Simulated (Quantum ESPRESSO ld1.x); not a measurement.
The numbers below are computed, except where a source is named.
All-electron atom: Am47+ in [Kr] 4d10 4f2. Level of theory: scalar-relativistic Kohn-Sham, LDA (Slater exchange, VWN5 correlation), spin-polarised, spherical densities, point nucleus; open shells are filled with parallel spins first (ld1.x of Quantum ESPRESSO 7.5).

Unscreened Slater integrals over Kohn-Sham orbitals (eV). They are taken over the spin-up orbitals. Empty in this configuration: 5p, 5s.

| integral | value |
|---|---|
| F0(5p,5p) | 44.929 |
| F2(5p,5p) | 23.741 |
| F0(5p,5s) | 46.221 |
| G1(5p,5s) | 30.649 |
| F0(5p,4f) | 54.682 |
| F2(5p,4f) | 18.709 |
| G2(5p,4f) | 5.1825 |
| G4(5p,4f) | 5.0978 |
| F0(5p,4d) | 53.900 |
| F2(5p,4d) | 19.601 |
| G1(5p,4d) | 5.5004 |
| G3(5p,4d) | 5.6920 |
| F0(5s,5s) | 47.714 |
| F0(5s,4f) | 57.244 |
| G3(5s,4f) | 6.0068 |
| F0(5s,4d) | 56.366 |
| G2(5s,4d) | 6.7521 |
| F0(4f,4f) | 86.469 |
| F2(4f,4f) | 46.520 |
| F4(4f,4f) | 30.551 |
| F6(4f,4f) | 22.418 |
| F0(4f,4d) | 81.873 |
| F2(4f,4d) | 40.723 |
| F4(4f,4d) | 26.422 |
| G1(4f,4d) | 40.848 |
| G3(4f,4d) | 28.501 |
| G5(4f,4d) | 21.040 |
| F0(4d,4d) | 79.391 |
| F2(4d,4d) | 40.380 |
| F4(4d,4d) | 27.488 |

Derived for the open shells (J is the average intra-shell exchange parameter used in DFT+U). 4f: F4/F2 = 0.657, F6/F2 = 0.482, J = (286 F2 + 195 F4 + 250 F6)/6435 = 3.864 eV.

Run time: the calculation behind this needed 1.1 s (wall time) on one thread (processor not recorded).
